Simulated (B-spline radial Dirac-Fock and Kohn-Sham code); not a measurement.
## Form factor and incoherent scattering function of N³⁻

System: N³⁻, [He] 2s2 2p6, inside a Watson sphere of charge +3 and radius 1.241 Å (a model of the Madelung potential; inside it an electron's potential energy is lowered by 34.8 eV).

Model: Dirac-Fock orbitals of the configuration average with a finite nucleus. Program: an atomic code on a B-spline grid. f₀ is the Fourier transform of the spherical electron density, S the Waller-Hartree incoherent function, and s = sin θ/λ. The electron scattering factor follows from the Mott-Bethe formula f_e = 0.023934 Å⁻¹·(Z − f₀)/s².

```csv
s (Å⁻¹),f₀,S,f_e (Å)
0,10.000,0.000,–
0.05,9.432,0.755,-23.279
0.1,8.025,2.383,-2.454
0.15,6.382,3.987,0.657
0.2,4.948,5.280,1.228
0.25,3.876,6.272,1.197
0.3,3.136,6.994,1.027
0.35,2.642,7.491,0.851
0.4,2.310,7.824,0.702
0.45,2.079,8.052,0.582
0.5,1.912,8.217,0.487
0.6,1.692,8.458,0.353
0.7,1.552,8.648,0.266
0.8,1.446,8.819,0.208
0.9,1.352,8.976,0.167
1,1.261,9.121,0.137
1.1,1.171,9.253,0.115
1.2,1.082,9.370,0.098
1.4,0.913,9.561,0.074
1.6,0.761,9.699,0.058
1.8,0.629,9.796,0.047
2,0.519,9.862,0.039
2.5,0.320,9.948,0.026
3,0.202,9.979,0.018
3.5,0.131,9.991,0.013
4,0.087,9.996,0.010
5,0.042,9.999,0.007
6,0.022,10.000,0.005
```

f₀ starts at the number of electrons, 10, and has fallen to half at s ≈ 0.20 Å⁻¹. The sum of ⟨r²⟩ over the electrons is 32.45 bohr². For an ion f_e diverges as s goes to zero, because of the net charge.

Values without a named source are computed, but for edge energies of neutral atoms, which are taken from tables.
